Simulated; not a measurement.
A geometry optimisation was started from the structure below. [Zn(Et)]+ (intended: SMILES C[CH2][Zn+]), bond Zn1-C2 stretched by 1.4 A.

```xyz
8

Zn     1.5063     2.6166     1.8380
C      0.5754    -0.2985     0.1323
C     -0.7749    -0.2085    -0.4447
H      0.6870    -1.0229     0.9416
H      1.3875    -0.3385    -0.5974
H     -0.8779     0.5539    -1.2180
H     -1.5683    -0.1298     0.2991
H     -0.9351    -1.1724    -0.9508
```
Charge +1, spin multiplicity 1.

Calculation: B3LYP (VWN5)/def2-TZVP, restricted as run.

After 13 energy evaluations the energy has fallen by 1.28 eV and the intended bonds are there. Against the start: Newly counted as bonds: Zn1–C2 (3.50 → 2.09 Å). The end point (Cs): minimum.

Final geometry:
Distances (Å): Zn1–C2 2.087, C2–C3 1.496, C2–H4 1.089, C2–H5 1.089, C3–H6 1.089, C3–H7 1.089, C3–H8 1.102; angles (°): Zn1–C2–C3 112.7, Zn1–C2–H4 97.9, Zn1–C2–H5 97.9, C3–C2–H4 116.4, C3–C2–H5 116.4, H4–C2–H5 112.2, C2–C3–H6 113.6, C2–C3–H7 113.6, C2–C3–H8 105.3, H6–C3–H7 110.2, H6–C3–H8 106.7, H7–C3–H8 106.7.

Bonds are judged by distance (1.2 times the sum of covalent radii, 1.32 for bridging hydrogen, 1.5 where pieces are held stiffly; atoms across a flat four-ring of two O, N, S or halogen bridges, and doubly bridged s-block atoms, are not joined).
